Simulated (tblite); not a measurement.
Compound: C5H7ClFO2 (doublet state).
Numbering: `[OH:1][C:2](/[CH:3]=[CH:4]/[Cl:5])[CH2:6][O:7][CH2:8][F:9]` (hydrogens: H10 on O1; H11 on C3; H12 on C4; H13, H14 on C6; H15, H16 on C8)
Bond orders are those of one Lewis drawing.

Computed with GFN2-xTB (tblite), gas phase: L-BFGS steps from a force-field or distance-geometry start until the largest atomic force falls under 0.01 eV/Å.

Step 11: E = -860.4199 eV
```
atom  x, y, z in Å  |  force x, y, z in eV/Å
O1     -1.0342   -1.3560   -1.3503   -0.003  -0.049  -0.052
C2     -0.9470   -0.4765   -0.3263   -0.042  -0.053  -0.017
C3     -2.0935   -0.1813    0.3821    0.033  -0.008  -0.077
C4     -2.1992    0.6956    1.4311   -0.028   0.037   0.055
Cl5    -3.7084    0.9389    2.1928    0.014   0.031   0.034
C6      0.3986    0.1202   -0.0281   -0.036   0.020   0.005
O7      1.3652   -0.4194   -0.9277   -0.077   0.015   0.007
C8      2.6483   -0.0505   -0.6401   -0.016   0.030  -0.015
F9      2.7953    1.3158   -0.6849    0.035  -0.076  -0.037
H10    -0.1618   -1.4429   -1.7585    0.051   0.009  -0.007
H11    -2.9850   -0.6961    0.0509    0.019   0.010   0.029
H12    -1.3921    1.2820    1.8357   -0.018  -0.052  -0.034
H13     0.3600    1.2111   -0.1559    0.003   0.029   0.089
H14     0.6897   -0.1012    1.0108    0.016   0.035  -0.010
H15     2.9627   -0.3551    0.3732    0.017   0.026  -0.010
H16     3.2938   -0.4757   -1.4160    0.033  -0.003   0.038
```

Step 12: E = -860.4215 eV
```
atom  x, y, z in Å  |  force x, y, z in eV/Å
O1     -1.0297   -1.3576   -1.3523   -0.025  -0.040  -0.033
C2     -0.9470   -0.4783   -0.3277   -0.041  -0.047  -0.021
C3     -2.0923   -0.1824    0.3814    0.022  -0.022  -0.100
C4     -2.1965    0.6945    1.4295   -0.037   0.060   0.087
Cl5    -3.7054    0.9387    2.1918    0.012   0.032   0.035
C6      0.3944    0.1233   -0.0247    0.026   0.004  -0.023
O7      1.3611   -0.4135   -0.9256   -0.039  -0.009  -0.026
C8      2.6464   -0.0509   -0.6406   -0.007   0.059  -0.013
F9      2.7985    1.3158   -0.6904    0.041  -0.107  -0.029
H10    -0.1574   -1.4438   -1.7607    0.053   0.021   0.005
H11    -2.9852   -0.6935    0.0526   -0.012  -0.021   0.010
H12    -1.3896    1.2803    1.8342   -0.006  -0.045  -0.028
H13     0.3544    1.2144   -0.1498   -0.001   0.027   0.091
H14     0.6869   -0.1022    1.0125    0.010   0.041   0.008
H15     2.9616   -0.3543    0.3731    0.008   0.036  -0.010
H16     3.2922   -0.4816   -1.4147   -0.002   0.012   0.047
```

Step 13: E = -860.4229 eV
```
atom  x, y, z in Å  |  force x, y, z in eV/Å
O1     -1.0257   -1.3600   -1.3550   -0.017  -0.026  -0.016
C2     -0.9473   -0.4811   -0.3296   -0.033  -0.015  -0.009
C3     -2.0912   -0.1831    0.3797    0.000  -0.017  -0.080
C4     -2.1945    0.6937    1.4286   -0.032   0.042   0.062
Cl5    -3.7023    0.9391    2.1915    0.006   0.032   0.037
C6      0.3903    0.1262   -0.0217    0.065  -0.014  -0.041
O7      1.3565   -0.4078   -0.9239    0.013  -0.022  -0.052
C8      2.6443   -0.0509   -0.6412    0.000   0.049  -0.006
F9      2.8027    1.3143   -0.6963    0.041  -0.088  -0.025
H10    -0.1521   -1.4441   -1.7626    0.033   0.029   0.021
H11    -2.9855   -0.6913    0.0544   -0.046  -0.049  -0.012
H12    -1.3870    1.2779    1.8323    0.012  -0.027  -0.013
H13     0.3489    1.2180   -0.1419   -0.008   0.015   0.079
H14     0.6844   -0.1023    1.0141    0.003   0.038   0.017
H15     2.9606   -0.3525    0.3727   -0.007   0.038  -0.006
H16     3.2904   -0.4871   -1.4126   -0.029   0.014   0.043
```

Step 14: E = -860.4240 eV
```
atom  x, y, z in Å  |  force x, y, z in eV/Å
O1     -1.0227   -1.3625   -1.3577   -0.004   0.000   0.012
C2     -0.9479   -0.4836   -0.3314   -0.006   0.012  -0.007
C3     -2.0906   -0.1833    0.3775   -0.041  -0.004  -0.034
C4     -2.1933    0.6931    1.4284   -0.018   0.003   0.009
Cl5    -3.6998    0.9399    2.1920    0.001   0.031   0.038
C6      0.3878    0.1281   -0.0200    0.061  -0.024  -0.039
O7      1.3531   -0.4035   -0.9235    0.048  -0.018  -0.056
C8      2.6424   -0.0505   -0.6418    0.006   0.013   0.001
F9      2.8070    1.3119   -0.7015    0.036  -0.030  -0.023
H10    -0.1475   -1.4437   -1.7634    0.016   0.030   0.028
H11    -2.9863   -0.6904    0.0557   -0.056  -0.057  -0.024
H12    -1.3845    1.2756    1.8305    0.022  -0.013  -0.001
H13     0.3444    1.2211   -0.1341   -0.011  -0.005   0.057
H14     0.6823   -0.1016    1.0157   -0.001   0.025   0.011
H15     2.9596   -0.3503    0.3724   -0.020   0.032   0.005
H16     3.2884   -0.4914   -1.4102   -0.033   0.003   0.024
```

**Question.** Estimate the geometry and energy of step 15. (The exact step hangs on the optimiser's Hessian estimate; all steps are aligned on step 14, rigid shifts and turns removed.)

**Answer.** E = -860.4249 eV, largest force 0.075 eV/Å
```
atom  x, y, z in Å  |  force x, y, z in eV/Å
O1     -1.0207   -1.3643   -1.3594    0.015   0.015   0.025
C2     -0.9483   -0.4852   -0.3328    0.003   0.036   0.005
C3     -2.0911   -0.1834    0.3754   -0.056   0.008   0.006
C4     -2.1927    0.6927    1.4284   -0.005  -0.030  -0.039
Cl5    -3.6981    0.9411    2.1930    0.001   0.030   0.036
C6      0.3870    0.1290   -0.0196    0.029  -0.024  -0.023
O7      1.3515   -0.4008   -0.9242    0.051  -0.003  -0.039
C8      2.6413   -0.0500   -0.6421    0.011  -0.019   0.005
F9      2.8109    1.3098   -0.7056    0.030   0.028  -0.023
H10    -0.1439   -1.4428   -1.7633   -0.003   0.028   0.031
H11    -2.9878   -0.6909    0.0560   -0.047  -0.051  -0.028
H12    -1.3823    1.2737    1.8292    0.020  -0.009   0.003
H13     0.3411    1.2230   -0.1274   -0.006  -0.023   0.030
H14     0.6809   -0.1006    1.0169    0.001   0.008  -0.005
H15     2.9584   -0.3480    0.3723   -0.028   0.023   0.017
H16     3.2862   -0.4943   -1.4082   -0.017  -0.015   0.000
```

The energy changes by -0.0008 eV. The first-order estimate −F·Δx gives -0.0012 eV and the mean of the old and new forces, exact on a quadratic surface, -0.0008 eV. The step makes an angle of 64° with the force vector and moves no atom by more than 0.008 Å.

The cost below is that of the whole relaxation. Hardware: one thread of an Arm Neoverse V2, on a shared host. Cost: 0.4 s of wall time.
